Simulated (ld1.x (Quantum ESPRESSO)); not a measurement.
**Cutoff test, Np (Z = 93), ultrasoft**

| Quantity | Value |
| --- | --- |
| Element | Np |
| Generator | ld1.x (Quantum ESPRESSO) 7.5 |
| Type | ultrasoft |
| Functional | LDA (PZ) |
| Relativity | non-relativistic |
| Frozen core | [Xe] 4f14 5d10 |
| Valence charge | 15 |
| Reference configuration | 5f4 6s2 6p6 6d1 7s2 7p0 |
| Partial waves | 6s (bound): rcut 2.20, rcutus 2.90 bohr; 7s (bound): rcut 2.20, rcutus 2.90 bohr; 6p (bound): rcut 2.02, rcutus 2.14 bohr; 7p (bound, empty): rcut 2.02, rcutus 2.14 bohr; 6d (bound): rcut 2.15, rcutus 2.50 bohr; 6d channel at 1.7 Ry: rcut 2.15, rcutus 2.50 bohr; 5f (bound): rcut 1.20, rcutus 1.25 bohr; 5f channel at 1.9 Ry: rcut 1.20, rcutus 1.25 bohr |
| Local potential | all-electron potential smoothed inside 1.75 bohr (lloc = -1) |
| Core correction | Bessel-smoothed model core inside 1.30 bohr |
| Augmentation charge | PSQ, inside the norm-conserving radii |

The pseudo-atom Hamiltonian at the reference potential is diagonalised in spherical Bessel functions j_l(qr) that vanish at 20 bohr, with q² up to the cutoff. All-electron valence levels (Ry): 6s -2.7233, 7s -0.2648, 6p -1.6860, 7p -0.1095, 6d -0.2867, 5f -0.8280.

Task: How do the lowest levels (Ry) of each channel move with the cutoff, and are there ghosts?

Result:

```json
{"cutoff (Ry)": "8", "s #1": "-2.7231", "s #2": "-0.2628", "s #3": "0.0037", "s #4": "0.1231", "p #1": "-1.6374", "p #2": "-0.1054", "p #3": "0.0457", "d #1": "-0.2648", "f #1": "0.0873", "Σ f·Δε (mRy)": "3980.3"}
{"cutoff (Ry)": "15", "s #1": "-2.7233", "s #2": "-1.7915", "s #3": "-0.2645", "s #4": "0.0035", "p #1": "-1.6851", "p #2": "-0.1094", "p #3": "0.0444", "d #1": "-0.2861", "f #1": "0.0870", "Σ f·Δε (mRy)": "3667.3"}
{"cutoff (Ry)": "30", "s #1": "-4.2992", "s #2": "-2.7233", "s #3": "-0.2648", "s #4": "0.0035", "p #1": "-1.6860", "p #2": "-0.1095", "p #3": "0.0444", "d #1": "-0.2867", "f #1": "0.0795", "Σ f·Δε (mRy)": "3631.1"}
{"cutoff (Ry)": "45", "s #1": "-4.4514", "s #2": "-2.7233", "s #3": "-0.2648", "s #4": "0.0035", "p #1": "-1.6861", "p #2": "-0.1095", "p #3": "0.0444", "d #1": "-0.2867", "f #1": "-0.4211", "Σ f·Δε (mRy)": "1628.2"}
{"cutoff (Ry)": "60", "s #1": "-4.4616", "s #2": "-2.7233", "s #3": "-0.2648", "s #4": "0.0035", "p #1": "-1.6861", "p #2": "-0.1095", "p #3": "0.0444", "d #1": "-0.2867", "f #1": "-0.7184", "Σ f·Δε (mRy)": "438.9"}
{"cutoff (Ry)": "90", "s #1": "-4.4624", "s #2": "-2.7233", "s #3": "-0.2648", "s #4": "0.0035", "p #1": "-1.6861", "p #2": "-0.1095", "p #3": "0.0444", "d #1": "-0.2867", "f #1": "-0.8261", "Σ f·Δε (mRy)": "8.2"}
{"cutoff (Ry)": "140", "s #1": "-4.4624", "s #2": "-2.7233", "s #3": "-0.2648", "s #4": "0.0035", "p #1": "-1.6861", "p #2": "-0.1095", "p #3": "0.0444", "d #1": "-0.2867", "f #1": "-0.8278", "Σ f·Δε (mRy)": "1.3"}
{"cutoff (Ry)": "200", "s #1": "-4.4624", "s #2": "-2.7233", "s #3": "-0.2648", "s #4": "0.0035", "p #1": "-1.6861", "p #2": "-0.1095", "p #3": "0.0444", "d #1": "-0.2867", "f #1": "-0.8280", "Σ f·Δε (mRy)": "0.4"}
{"cutoff (Ry)": "400", "s #1": "-4.4624", "s #2": "-2.7233", "s #3": "-0.2648", "s #4": "0.0035", "p #1": "-1.6861", "p #2": "-0.1095", "p #3": "0.0444", "d #1": "-0.2867", "f #1": "-0.8281", "Σ f·Δε (mRy)": "0.0"}
```

Result: ghost state, extra bound levels that the all-electron valence spectrum of the same l lacks: s at -60.7 eV (a true bound ghost makes a file unfit for plane-wave use); 10 mRy is reached at 90 Ry and 1 mRy at 160 Ry.

Test run stopped at test 8 of 9 (negative rho).

The run behind this took 2.4 s of wall time on one thread (processor not recorded).
